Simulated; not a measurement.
Numerical settings for neutral oganesson, [Rn] 5f14 6d10 7s2 7p6. All-electron calculation, Dirac Kohn-Sham, PBE, spin-unpolarised, spherical densities, finite nucleus; Fermi nuclear charge, rms radius 6.14 fm (estimated from 0.836 A^(1/3) + 0.57 fm). Program: a radial shooting solver on a logarithmic mesh with Libxc functionals. The defaults (mesh step 0.008 in ln r, mesh end at 40 bohr or more with all orbitals vanishing there, Anderson mixing 0.5 over 9 steps, residual threshold near 1e-9 with the energy settled to 1e-9 hartree or 1e-11 of itself, here a cap of 68 iterations) give E = -54842.363 hartree and 7p3/2 at -5.494 eV in 14 iterations. Run on one thread of a shared host, so times are rough (Intel(R) Xeon(R) Platinum 8488C): 0.22 s of CPU time, 0.22 s wall, 14 iterations on 2440 mesh points. Changes against that run (0 stands for a change within the tolerance of the run):

| setting | iterations | converged | E (mhartree) | e(7p3/2) (meV) | CPU (s) |
|---|---|---|---|---|---|
| mesh step in ln r 0.2 | 4 | no | diverged | - | 0.01 |
| mesh step in ln r 0.05 | 14 | yes | +1.52 | -0.00876 | 0.05 |
| mesh step in ln r 0.08 | 2 | no | diverged | - | 0.02 |
| mesh end (bohr) 8 | 14 | yes | +4.51 | +187 | 0.21 |
| mesh end (bohr) 12 | 14 | yes | +0.0292 | +2.74 | 0.21 |
| residual threshold 0.1 | 8 | yes | 0 | +0.666 | 0.15 |
| residual threshold 0.01 | 8 | yes | 0 | +0.666 | 0.16 |
| mixing 1.5 | 15 | yes | 0 | 0 | 0.25 |
| linear mixing, mixing 0.8 | 68 | no | 0 | 0 | 1 |
| linear mixing, mixing 0.2 | 68 | no | 0 | 0 | 1 |
| mixing history 20 | 16 | yes | 0 | 0 | 0.32 |
| iteration cap 5 | 5 | no | +0.076 | -0.163 | 0.13 |

Settings that end as converged yet miss the energy by more than 1 mhartree: mesh step in ln r 0.05 (+0.00152 hartree); mesh end (bohr) 8 (+0.00451 hartree). A mesh that ends early acts as a hard wall.
